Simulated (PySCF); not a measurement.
Geometry (Å), atoms numbered from 1 in this order:
```xyz
7

P     1.425   -0.044    0.813
Ge   -0.674    0.233   -0.153
H     2.096    0.682   -0.219
H     1.652   -1.306    0.184
H    -1.665   -0.687    0.580
H    -1.102    1.697    0.052
H    -0.693   -0.096   -1.658
```

Geometry: PBE0-D3(BJ)/def2-SVP; GIAO shifts from PySCF 2.14.0 with density-fitted response routines, gas phase, non-relativistic, averaged over equivalent atoms.

At PBE0/pcSseg-1 (90 basis functions, 3.8 s wall time on 1 thread of an Arm Neoverse V2, shared host):
```csv
atoms,δ (ppm)
P1,-294.7
Ge2,-250.7
H5/H6/H7,4.07
H3/H4,1.71
```

Scale: $^{31}$P (σ = 310.13 ppm) vs H3PO4; $^{73}$Ge (σ = 1330.28 ppm) vs GeMe4; TMS for $^{1}$H (σ = 31.27 ppm) (reference shieldings calculated alike).

**Question.** What do these become at B97-2/pcSseg-2?

**Answer.** 
| atoms | δ at B97-2/pcSseg-2 | change |
| --- | --- | --- |
| P1 | -284.6 | +10.1 |
| Ge2 | -242.7 | +8.0 |
| H5/H6/H7 | 4.09 | +0.02 |
| H3/H4 | 1.75 | +0.04 |

Shifts are taken against calculated references (same method and geometry level): $^{31}$P (σref 303.21) against H3PO4; $^{73}$Ge (σref 1328.56) vs GeMe4; $^{1}$H (σref 31.36) against TMS.

The largest change is at P1 (phosphorus bonded to Ge, 2 H). Cost: 176 basis functions, 7.8 s wall time on 1 thread of an Arm Neoverse V2, shared host.

Relativistic effects, spin–orbit coupling among them, are left out; they matter for Ge and for the light atoms bonded to it. Experimental scales use liquid or dissolved standards, which lie at an offset from isolated H3PO4.
